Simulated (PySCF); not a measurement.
Al(Me)(OH)(PH2) (CH6AlOP), SMILES [CH3][Al]([OH])[PH2].

Coordinates come from a r2SCAN-D4/def2-SVP optimisation. One conformer was computed; it need not be the lowest.

Two levels are set side by side: TDA-PBE/def2-SVPD (PySCF) and TDA-CAM-B3LYP/def2-SVPD (PySCF). Vertical, same geometry. The lowest singlet is HOMO→LUMO+1 84 %, HOMO→LUMO 15 % with PBE and HOMO→LUMO+1 73 %, HOMO→LUMO 20 % with the other functional; states are paired by order. Differences are taken from unrounded values.

```tsv
quantity	TDA-CAM-B3LYP	TDA-PBE	TDA-PBE minus TDA-CAM-B3LYP
lowest singlet excitation (eV)	5.62	4.96	-0.66
lowest triplet excitation (TDA) (eV)	4.93	4.40	-0.53
first bright state (f over 0.05) (eV)	5.74	5.15	-0.59
its oscillator strength	0.12	0.09	-0.03
```

A lower first singlet is the usual sign of a functional without exact exchange. Differences between two approximate levels are no errors against the true value.

Rough cost on one machine, each run with all the roots and properties that it gave: TDA-CAM-B3LYP against TDA-PBE about 4 times.
